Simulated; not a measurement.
Calculated with an electronic-structure code (gas phase, PBE0-D4/def2-TZVP geometries, no zero-point term in ΔE). CCSD(T)/CBS adds triple-zeta CCSD(T) − MP2 to the extrapolated MP2 energy (def2 sets, frozen cores). Functionals use def2-TZVPP. B3LYP here is the variant with VWN-RPA as its local correlation; programs differ in this. For Se outer-core shells are correlated without core-valence functions, which leaves a few kJ/mol of doubt a bond. Scalar relativity is left out up to krypton. One conformer a species, not always the lowest. Close contacts that the SMILES don't draw, and that count in the energies: Se···B 2.25 Å in `B[SiH](F)[SeH]`.

`B[SiH](F)[SeH]` + `C=C[SiH](F)F` → `F[SiH](F)[SeH]` + `B[SiH](F)C=C`  (redistribution)

CCSD(T)/CBS gives +6.7 kcal/mol.

(1) Another level gave +9.1 kcal/mol. Which?
A. PBE-D4/def2-TZVPP
B. MP2/def2-TZVPP
C. B3LYP/def2-TZVPP
D. ωB97M-V/def2-TZVPP

Largest T1 diagnostic among the species: 0.012.

Results:

(1) B. MP2/def2-TZVPP 9.1, ωB97M-V 7.9, PBE-D4 12.6, B3LYP 5.9 kcal/mol.

From PBE to PBE0 (25 % exact exchange), in def2-TZVPP and without D4, ΔE moves by −2.3 kcal/mol. In def2-TZVPP, CCSD(T) changes the Hartree–Fock value by +13.0 kcal/mol (the triples alone add +2.1 kcal/mol) and MP2 changes it by +14.8 kcal/mol.

CCSD(T)/CBS has its own doubt, a few kJ/mol and more with outer-core shells, so smaller differences from it don't rank the levels.

Wall-clock times of runs on species here (6 to 11 atoms): PBE-D4/def2-TZVPP single point (4 runs), 2.3 to 4 s each on 2 to 4 threads; PBE0-D4/def2-TZVP vibrational analysis (2 runs), 1.8 to 3.5 min each on 2 threads. The processor was Arm Neoverse V1 (where recorded). Some hosts were shared, so the times are rough. The program was a development build.
